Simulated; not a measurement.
Computed order of ionisation of americium. At each step one electron was removed from each of the four highest sub-shells of the ion before, moves of one valence electron (up to charge 6) and mostly the configuration listed by NIST too were tried, and the lowest configuration was kept. Calculated with a radial shooting solver on a logarithmic mesh with Libxc functionals: scalar-relativistic Kohn-Sham, LDA (Slater exchange, Perdew-Wang correlation), spin-polarised, spherical densities, finite nucleus; Fermi nuclear charge, rms radius of each element as measured or else 0.836 A^(1/3) + 0.57 fm. Open shells are filled with parallel spins first.

species  lowest configuration found                 NIST configuration  margin to the next tried (eV)  IE (eV)  NIST IE (eV)       kind
Am                     [Rn] 5f7 7s2                               same                          1.792    6.118         5.974       exp.
Am+                    [Rn] 5f7 7s1                               same                          2.280   12.457          11.7  semi-emp.
Am2+                       [Rn] 5f7                               same                          3.866   24.178          21.7  semi-emp.
Am3+                       [Rn] 5f6                               same                          8.580   38.530          36.8  semi-emp.
Am4+                       [Rn] 5f5                               same                         12.740   54.219            50     theory
Am5+                       [Rn] 5f4                               same                         13.194   71.039            68     theory
Am6+                       [Rn] 5f3                               same                         11.157   88.858            95     theory
Am7+                       [Rn] 5f2  [Hg] 5f3 6p5 lies 8.855 eV higher                          8.855   107.58           110     theory
Am8+                       [Rn] 5f1             differs (not computed)                          6.322   127.13           125     theory
Am9+                           [Rn]             differs (not computed)                          3.585   148.10           141     theory
Am10+                      [Hg] 6p5             differs (not computed)                         38.053   163.32           163     theory
Am11+                      [Hg] 6p4             differs (not computed)                         39.022   178.62           184     theory
Am12+                      [Hg] 6p3             differs (not computed)                         40.065   197.71           206     theory
Am13+                      [Hg] 6p2                               same                         37.318   213.87           225     theory

Reference values: NIST Atomic Spectra Database (exp. = measured, semi-emp. = semi-empirical, theory = theoretical value adopted there). Open shells are spherical and high-spin; term and fine-structure splittings are not resolved. Spin-orbit splitting is averaged out at the scalar-relativistic level. Tried without a valid solution: [Rn] 5f8 7s1.

Beside tabulated values, note that scalar-relativistic runs lack spin-orbit coupling.

Run times: 15 timed runs behind this took 0.22 to 2.8 s of wall time each (median 0.24 s), on one thread (processor not recorded).
